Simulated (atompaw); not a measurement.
## La (Z = 57): PAW (atompaw) pseudisation with PBEsol, scalar-relativistic reference atom.

lanthanum, PAW, made with atompaw 4.2.0.5 (PBEsol, scalar-relativistic). Core [Kr] 4d10, reference 4f0 5s2 5p6 5d1 6s2 6p0. Waves: 5s (bound): rc 1.80 bohr; 6s (bound): rc 3.00 bohr; 5p (bound): rc 2.00 bohr; 6p (bound, empty): rc 3.00 bohr; 5d (bound): rc 3.00 bohr; 5d channel at 0.75 Ry: rc 3.00 bohr; 4f (bound, empty): rc 1.60 bohr; 4f channel at 0.05 Ry: rc 1.60 bohr. Local part: ultrasoft scheme with l = 4 at 1 Ry, radius 2.40 bohr. Core correction: smooth core density matched at 1.60 bohr. Augmentation charge: sinc compensation charge, radius 2.80 bohr; PAW radius 3.00 bohr; waves and projectors: modrrkj vanderbiltortho.

Results:

```json
{
  "Cutoffs needed": "15 Ry and 25 Ry (the cutoffs (Ry, on a coarse ladder) from which the occupation-weighted sum of valence levels, in a spherical-Bessel basis at the reference potential, stays within 10 and 1 mRy of its value at 400 Ry) The cutoffs count occupied waves only; the empty 4f level needs 40 Ry at the loose tolerance.",
  "Ghost test": "no extra level below or beside the all-electron valence levels (s, p, d, f tested) (spherical-Bessel basis up to 400 Ry, 20 bohr box)",
  "Lowest eigenvalue of the overlap operator": "0.00 (f channel)",
  "Overlap eigenvalues printed by atompaw (projector basis)": "0.00131, 0.0319, 0.546, 0.826, 15.9, 17.5, 216, 402",
  "Share of each valence orbital outside the PAW sphere": "5s 1 %, 6s 85 %, 5p 5 %, 6p 95 %, 5d 42 %, 4f 2 %"
}
```

Generation and tests took about 17 s on one core of a shared server CPU.
